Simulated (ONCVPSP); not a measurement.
**Logarithmic derivatives: Pu, ONCV**

```json
{
  "Element": "plutonium",
  "Generator": "ONCVPSP 4.0.1",
  "Type": "optimised norm-conserving Vanderbilt (ONCV)",
  "Functional": "PBEsol",
  "Relativity": "fully relativistic",
  "Frozen core": "[Xe] 4f14 5d10",
  "Valence charge": "16",
  "Reference configuration": "5f6 6s2 6p6 7s0.5 (charge +1.5)",
  "Partial waves": "6s+7s: rc 2.60 bohr, ncon 4, nbas 7, qcut 3.8 1/bohr, 2 projectors; 6p: rc 1.75 bohr, ncon 3, nbas 8, qcut 5 1/bohr, 2 projectors, debl 0.9 Ha; d scattering state at 0.31 Ha: rc 2.40 bohr, ncon 3, nbas 8, qcut 4.4 1/bohr, 2 projectors, debl 3.7 Ha; 5f: rc 1.90 bohr, ncon 3, nbas 8, qcut 9.9 1/bohr, 2 projectors, debl 3.2 Ha",
  "Local potential": "polynomial inside 1.20 bohr (lpopt 3, dvloc0 2 Ha)",
  "Core correction": "polynomial model core, fcfact 0.45"
}
```

Open shells are filled in proportion to 2j + 1.

In the p channel the program set the typed energies aside and used -1.092, 0.250 Ha (j = l + 1/2; the other j can differ). In the d channel the program set the typed energies aside and used 0.050, 3.750 Ha (j = l + 1/2; the other j can differ).

The phase is arctan(r·R′/R) of the radial function R(r), unwrapped; energies in Ha, scanned from -4 to 5 Ha. A pole is an energy at which the radial function vanishes at the test radius. The pseudo phase is shifted by a multiple of π to meet the all-electron one at the reference energy, and phase errors are pseudo minus all-electron; the curves can meet again beyond the range given. Levels narrower than the energy grid can be missing from the lists of poles. Where the grid stepped over a known ghost or core level, its pole and its step of π were put in at the level’s energy.

For each channel, where are the poles, and over which energies does the pseudopotential scatter like the atom?

```tsv
channel	radius (bohr)	reference energy (Ha)	poles, all-electron	poles, pseudo	unbroken range about the reference energy with phases within 0.05 rad	phase error 1 Ha above the reference energy (rad)
s	2.63	-0.43	-2.07, 1.79	-2.07, -1.20, 1.79	-1.2 to 3.2	+0.001
p3/2	1.77	-1.09	1.46	1.45, 2.80	below 2.5	+0.000
p1/2	1.77	-1.46	0.27	0.27, 4.49	below 3.0	+0.000
d5/2	2.44	0.05	0.88	0.87	below 2.8	-0.002
d3/2	2.44	0.05	0.75	0.74	below 2.5	-0.004
f7/2	1.93	-0.40	0.05	0.05	the whole range	+0.001
f5/2	1.93	-0.44	-0.02	-0.02	the whole range	+0.001
```

Note: ghosts flagged at negative energy: s at -32.7 eV; GHOST(+) flagged for p3/2 at 69.8 eV, p1/2 at 112.3 eV, d5/2 at 160.4 eV, d3/2 at 164.1 eV. A true bound ghost makes a file unfit for plane-wave use.

Phases in the f5/2 channel:

```csv
E (Ha),all-electron,pseudo
-3.98,1.339,1.339
-3.50,1.318,1.318
-3.02,1.290,1.290
-2.54,1.250,1.251
-2.06,1.188,1.188
-1.58,1.068,1.069
-1.10,0.717,0.717
-0.62,-0.782,-0.782
-0.14,-1.502,-1.502
0.34,-1.721,-1.721
0.82,-1.894,-1.893
1.30,-2.158,-2.156
1.78,-2.789,-2.787
2.26,-3.783,-3.782
2.74,-4.247,-4.247
3.22,-4.436,-4.436
3.70,-4.536,-4.536
4.18,-4.600,-4.599
4.66,-4.646,-4.645
```

The phases are scanned on a grid, which can step over a narrow ghost, so a range of agreement may be shorter than given.

The ONCVPSP run behind this took 8.5 s (wall time) on one thread (processor not recorded).
